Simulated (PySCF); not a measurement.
Induced dipoles and field energies

C5H6F3P.
SMILES with atom numbers: `[CH3:1][C:2]([CH3:3])=[C:4]=[P:5][C:6]([F:7])([F:8])[F:9]` (hydrogens: H10, H11, H12 on C1; H13, H14, H15 on C3)

Structure used (GFN2-xTB), in Å, numbered top down from 1:
```xyz
15
C5H6F3P angstrom
C     -1.1420    1.6574    0.0902
C     -0.8409    0.1898    0.1719
C     -1.8063   -0.7270   -0.5199
C      0.2198   -0.2604    0.7790
P      1.4743   -0.8305    1.6607
C      2.7328   -0.8135    0.2085
F      2.8871    0.4107   -0.3217
F      3.9471   -1.2187    0.6063
F      2.3631   -1.6243   -0.7965
H     -2.1092    1.8584    0.5491
H     -1.1919    1.9645   -0.9535
H     -0.3791    2.2428    0.5959
H     -2.8074   -0.5754   -0.1185
H     -1.8293   -0.4983   -1.5846
H     -1.5225   -1.7675   -0.3888
```

Level: CAM-B3LYP/def2-SVPD (PySCF); nuclei fixed, core orbitals frozen in the response. Permanent dipole (-3.698, 1.055, -0.085) D (1 au = 2.5417 D). Static polarisability (au):

```
x   120.85 -17.62  18.60
y   -17.62  81.09  -6.76
z    18.60  -6.76  80.96
```

Only the terms in μ and α are kept: μ(F) = μ + αF and ΔE = −μ·F − ½ F·αF.

(1) What do fields of 0.257 V/Å (0.005 au) along the six axis directions do?

(2) For the field (0.0015, -0.0045, -0.0035) au, what is the induced dipole, and what angle does it make with the field?

(3) Which field along μ doubles the dipole in that direction (linear response)?

(4) What field makes μF equal to kT at 298 K?

(5) Induction energy −ᾱe²/2R⁴ of a unit charge at 9 Å, the molecule taken as a point?

Answers

(1) 
```tsv
field along	induced x (D)	induced y (D)	induced z (D)	total size (D)	−μ·F (kJ/mol)	−½F·αF (kJ/mol)
+x	1.536	-0.224	0.236	2.321	+19.099	-3.966
−x	-1.536	0.224	-0.236	5.397	-19.099	-3.966
+y	-0.224	1.031	-0.086	4.445	-5.449	-2.661
−y	0.224	-1.031	0.086	3.474	+5.449	-2.661
+z	0.236	-0.086	1.029	3.717	+0.439	-2.657
−z	-0.236	0.086	-1.029	4.245	-0.439	-2.657
```

(2) αF = (0.497, -0.935, -0.572) D, at 11.4° to the field. The polarisability along this direction, F·αF/F², is 78.72 au, against a mean of 94.30 au.

(3) The polarisability along the dipole is 128.00 au, so F = 1.5133 au / 128.00 au = 0.0118 au = 0.61 V/Å; higher-order terms are ignored.

(4) kT = 0.9437 × 10⁻³ Eh, so F = 0.000624 au = 3.21 MV/cm.

(5) R = 17.01 bohr, so the energy is −94.3/(2 × 17.01⁴) Eh = -1.48 kJ/mol. The charge–dipole term at its most favourable orientation, −μe/R², is -13.7 kJ/mol.

Isolated species at its GFN2-xTB geometry, gas phase.

The run behind these numbers computed excited states as well. The run took 54 s wall on an Arm Neoverse V2 with one thread, shared host, and the process peaked at 1.1 GiB of memory.
